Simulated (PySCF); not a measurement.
Ga(H)(Cl)2(NH3) (Cl2GaH4N), SMILES N.[Cl][GaH][Cl] (of its parts, which are bonded in the computed structure), neutral, multiplicity 1.

Geometry: PBE0-D3(BJ)/def2-SVP. The structure was generated by enumeration; whether it is a known compound was not checked.

Computed with CAM-B3LYP/def2-TZVP run with PySCF.

Symmetry labels are those of the subgroup Cs that the program uses (full group Cs).

List the valence orbital energies around the gap with their symmetry. (The exact figures need the calculation; the answer reports its results.)


```csv
orbital,symmetry,energy (eV)
HOMO−7,A',-15.11
HOMO−6,A',-12.22
HOMO−5,A',-11.08
HOMO−4,A",-11.07
HOMO−3,A',-10.05
HOMO−2,A",-9.91
HOMO−1,A",-9.65
HOMO,A',-9.61
LUMO,A',0.44
LUMO+1,A',1.35
LUMO+2,A",2.23
LUMO+3,A',2.44
```
